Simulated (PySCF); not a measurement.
**Exact mass, isotope pattern and composition**

Species: `C#C[Si@H]([AsH2])C=C`.

Calculated for natural abundance.

Task: Molar mass and exact mass?

Result: For C4H7AsSi, with standard atomic weights, 4 × 12.011 + 1 × 28.085 + 1 × 74.922 + 7 × 1.008 = 158.107 g/mol. From the most abundant isotopes (12C, 28Si, 75As, 1H), 4 × 12.000000 + 1 × 27.976927 + 1 × 74.921597 + 7 × 1.007825 = 157.9533 u.

Task: Give the isotope pattern of the molecular ion M+•, merging species of the same nominal mass.

Result: 
| nominal mass | m/z (centroid) | relative intensity |
| --- | --- | --- |
| 158 | 157.9527 | 100.0 |
| 159 | 158.9541 | 9.5 |
| 160 | 159.9502 | 3.6 |
| 161 | 160.9532 | 0.2 |

Cut off at 0.1 %. One electron mass, 0.00055 u, is taken off. Abundances used (%; other tables differ somewhat): 12C 98.93, 13C 1.07; 28Si 92.2297, 29Si 4.6832, 30Si 3.0872; 1H 99.9885, 2H 0.0115.

Task: What share of all molecules is the monoisotopic species?

Result: 0.9893^4 × 0.922297 × 1 × 0.999885^7 = 88.27 %.

Task: What resolving power m/Δm just matches the spacing of the species with one 29Si and with one 13C?

Result: They lie 0.00379 u apart at mass 158.95, so m/Δm is about 42000.

Task: Which singly substituted isotopologues are there?

Result: Intensity in % of the monoisotopic species:

| isotope | mass shift (u) | m/z | intensity (%) |
| --- | --- | --- | --- |
| 29Si | +0.99957 | 158.9523 | 5.08 |
| 13C | +1.00335 | 158.9561 | 4.33 |
| 2H | +1.00628 | 158.9590 | 0.08 |
| 30Si | +1.99684 | 159.9496 | 3.35 |

Species under 0.02 % are left out.

Task: Which m/z would the protonated, sodiated and deprotonated molecule have?

Result: [M+H]+ 158.9606, [M+Na]+ 180.9425, [M−H]− 156.9460, for the monoisotopic species (arithmetic only; whether such ions form is another matter).

Run time: the PBE0-D3(BJ)/def2-SVP geometry optimisation behind this (13 atoms in its input) took 55 s on one thread of Arm Neoverse V2, with a peak memory of 0.64 GiB. The host was shared with other jobs, which can slow a run.
